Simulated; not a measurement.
Results of a calculation; reference values are marked as such.
Polarisability of neutral americium, [Rn] 5f7 7s2, at imaginary frequency. Code: a radial shooting solver on a logarithmic mesh with Libxc functionals. Model: scalar-relativistic Kohn-Sham, LB94 model potential, spin-polarised, spherical densities, finite nucleus; open shells are filled with parallel spins first (spin-orbit coupling, left out, can overturn this in heavy ions); Fermi nuclear charge, rms radius 5.9048 fm. Response by self-consistent Sternheimer equations with the Hartree and adiabatic LDA kernel, the relativistic mass of each level held fixed and spin-orbit coupling left out.

| w (hartree) | alpha1(iw) (bohr^3) |
|---|---|
| 0.00266 | 102.9 |
| 0.0143 | 102.1 |
| 0.0360 | 97.79 |
| 0.0697 | 86.33 |
| 0.118 | 67.50 |
| 0.186 | 46.90 |
| 0.280 | 30.41 |
| 0.413 | 19.49 |
| 0.605 | 12.71 |
| 0.892 | 8.322 |
| 1.35 | 5.232 |
| 2.12 | 2.988 |
| 3.59 | 1.455 |
| 6.94 | 0.5381 |
| 17.5 | 0.1186 |

Static values: alpha1 = 102.9 bohr^3 (15.26 angstrom^3; uncoupled 193.9). Recommended static value: 131 bohr^3 (Schwerdtfeger and Nagle, 2023 table).

Run time: the calculation behind this needed 2.6 s of wall time on one thread (processor not recorded).
